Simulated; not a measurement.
Problem. All-electron atom: Am39+ in [Kr] 4d10 4f10. Method: scalar-relativistic Kohn-Sham, PBE, spin-polarised, spherical densities, finite nucleus; open shells are filled with parallel spins first (spin-orbit coupling, left out, can overturn this in heavy ions); Fermi nuclear charge, rms radius 5.9048 fm; computed with a radial shooting solver on a logarithmic mesh with Libxc functionals. Some entries of the table are withheld. Estimate them.

| orbital | occ. | eigenvalue (Ry) | <r^2> (bohr^2) |
|---|---|---|---|
| 1s down | 1 | -9323.804 | 0.0002390 |
| 1s up | 1 | -9323.803 | 0.0002389 |
| 2s up | 1 | -1850.897 | 0.003552 |
| 2s down | 1 | -1850.881 | 0.003551 |
| 2p up | 3 | -1540.004 | 0.003228 |
| 2p down | 3 | -1539.989 | 0.003228 |
| 3s up | 1 | -549.1911 | 0.02264 |
| 3s down | 1 | -548.7656 | 0.02262 |
| 3p up | 3 | -463.3393 | 0.02452 |
| 3p down | 3 | -462.8826 | 0.02449 |
| 3d up | 5 | -392.6616 | 0.02043 |
| 3d down | 5 | -392.3072 | 0.02039 |
| 4s up | 1 | -213.5799 | 0.09934 |
| 4s down | 1 | -212.9645 | 0.09948 |
| 4p up | 3 | -184.5461 | 0.1144 |
| 4p down | 3 | -183.9791 | 0.1146 |
| 4d up | 5 | -157.1454 | 0.1197 |
| 4d down | 5 | -156.5831 | 0.1200 |
| 4f up | 7 | (1) | (2) |
| 4f down | 3 | (3) | (4) |
| 5s up | 0 | -110.0617 | 0.3341 |
| 5s down | 0 | -109.7859 | 0.3351 |
| 5p up | 0 | -98.51447 | 0.3856 |
| 5p down | 0 | -98.27536 | 0.3868 |

Solution. 
(1) 4f up eigenvalue (Ry): -129.7137
(2) 4f up <r^2> (bohr^2): 0.1071
(3) 4f down eigenvalue (Ry): -129.0559
(4) 4f down <r^2> (bohr^2): 0.1076

Time and hardware: the run behind this needed 0.22 s of wall time on one thread (processor not recorded).
